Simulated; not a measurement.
Reactions of `C[SiH2]C(F)Br`.

Computed with an electronic-structure code on PBE0-D4/def2-TZVP structures; ΔE is electronic, products minus reactants. CCSD(T)/CBS is the MP2 limit (def2-TZVPP, def2-QZVPP) plus CCSD(T) − MP2 in def2-TZVPP, frozen cores. This one scheme is used for every species. DFT in def2-TZVPP. B3LYP here is the variant with VWN-RPA as its local correlation; programs differ in this. Open shells (•) are unrestricted, without spin–orbit coupling. For Br outer-core shells are correlated without core-valence functions, which leaves a few kJ/mol of doubt a bond. Scalar relativity is left out up to krypton. One conformer a species, not always the lowest. Close contacts that the SMILES don't draw, and that count in the energies: Br···B 2.28 Å in `BC(F)Br`.

```csv
reaction,B3LYP-D4 (eV),ωB97X-V (eV),CCSD(T)/CBS(def2) (eV)
`C[SiH2]C(F)Br` + H₂O → `O[SiH2]C(F)Br` + CH₄,-0.98,-0.95,-0.91
`C[SiH2]C(F)Br` + HBr → `FC(Br)Br` + `C[SiH3]`,0.57,0.58,0.61
`C[SiH2]C(F)Br` + `BBCl` → `C[SiH2]BCl` + `BC(F)Br`,-0.26,-0.22,-0.28
`C[SiH2]C(F)Br` → `CC(F)Br` + `[SiH2]`,2.48,2.61,2.52
`C[SiH2]C(F)Br` → `CC[SiH](F)Br`,-3.49,-3.52,-3.65
`C[SiH2]C(F)Br` → `F[CH]Br`• + `C[SiH2]`•,3.57,3.78,3.85
`C[SiH2]C(F)Br` → `C[Si](C)(F)Br`,-4.18,-4.20,-4.34
`C[SiH2]C(F)Br` + `[NH2][AlH2]` → `C[SiH2][NH][AlH2]` + `FCBr`,-0.68,-0.68,-0.69
`C[SiH2]C(F)Br` + HCl → `C[SiH2]C(F)Cl` + HBr,0.06,0.04,0.08
`C[SiH2]C(F)Br` + `[BH2][AlH][OH]` → `[BH2][AlH][O][SiH2]C` + `FCBr`,-1.31,-1.28,-1.28
```

Largest T1 diagnostic: 0.014, for `[SiH2]`.

Wall-clock times of runs on species here (2 to 13 atoms): PBE0-D4/def2-TZVPP single point (23 runs), 0.2 to 6.5 s each; PBE0-D4/def2-TZVP vibrational analysis (16 runs), 0.8 s to 2.1 min each. They ran on 2 to 4 threads of various AMD EPYC, Arm Neoverse and Intel Xeon processors (where recorded). Some hosts were shared, so the times are rough. The program was a development build.
